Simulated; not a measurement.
SnEt(SiH3)3 (C₂H₁₄Si₃Sn). The state is a triplet with charge 0. Geometry PBE-D4/def2-SVP, that of the neutral singlet.

```xyz
20

Sn    0.1257   -0.4390    0.0853
C    -0.1333    1.4504    1.1849
C    -0.5942    2.5991    0.2892
H     0.8414    1.6697    1.6674
H    -0.8594    1.2446    1.9980
H    -0.7186    3.5413    0.8659
H     0.1318    2.8095   -0.5238
H    -1.5696    2.3836   -0.1951
Si    0.9458   -2.3250    1.6564
H    -0.0461   -2.5643    2.7655
H     2.2689   -1.9623    2.2800
H     1.1199   -3.6110    0.8922
Si    1.8500   -0.0597   -1.8097
H     3.1784    0.3725   -1.2431
H     1.3760    1.0137   -2.7561
H     2.0625   -1.3229   -2.6019
Si   -2.1430   -1.0997   -0.9749
H    -3.1850   -1.3240    0.0910
H    -2.0103   -2.3656   -1.7800
H    -2.6407   -0.0108   -1.8909
```

In the def2 sets Sn takes a core potential; there is no spin–orbit coupling. At PBE0-D4/def2-TZVP a singlet of charge 0 lies 5.18 eV below the triplet at the same geometry.

Problem. Estimate the α-spin orbital energies around the gap (eV) with PBE-D4/def2-TZVP, r2SCAN-D4/def2-TZVP, PBE0-D4/def2-TZVP.

Solution. 
| orbital | PBE-D4/def2-TZVP | r2SCAN-D4/def2-TZVP | PBE0-D4/def2-TZVP |
| --- | --- | --- | --- |
| HOMO−5 | -8.47 | -8.79 | -9.84 |
| HOMO−4 | -8.45 | -8.76 | -9.83 |
| HOMO−3 | -7.30 | -7.79 | -8.49 |
| HOMO−2 | -6.91 | -6.99 | -7.98 |
| HOMO−1 | -6.65 | -6.92 | -7.71 |
| HOMO | -1.82 | -1.89 | -2.37 |
| LUMO | -1.42 | -1.28 | -0.67 |
| LUMO+1 | -1.36 | -1.22 | -0.64 |
| LUMO+2 | -1.35 | -0.99 | -0.52 |
| LUMO+3 | -0.65 | -0.45 | 0.14 |
| LUMO+4 | -0.52 | -0.17 | 0.23 |
| LUMO+5 | -0.26 | 0.16 | 0.51 |
| β HOMO | -6.51 | -6.67 | -7.37 |
| β LUMO | -6.38 | -6.25 | -5.71 |

Wall times with 20 atoms in the input: PBE-D4/def2-TZVP single point, 36 s; r2SCAN-D4/def2-TZVP single point, 89 s; PBE0-D4/def2-TZVP single point, 4.7 min. They ran on 4 threads of Intel Xeon at 2.5 GHz. Launch command: `dft run in.yaml --threads 4 --pin off --events-out ev --progress --plain --max-ram 4787MiB`. This isn't a like-for-like benchmark. The hosts were shared with other jobs. The program was a development build.
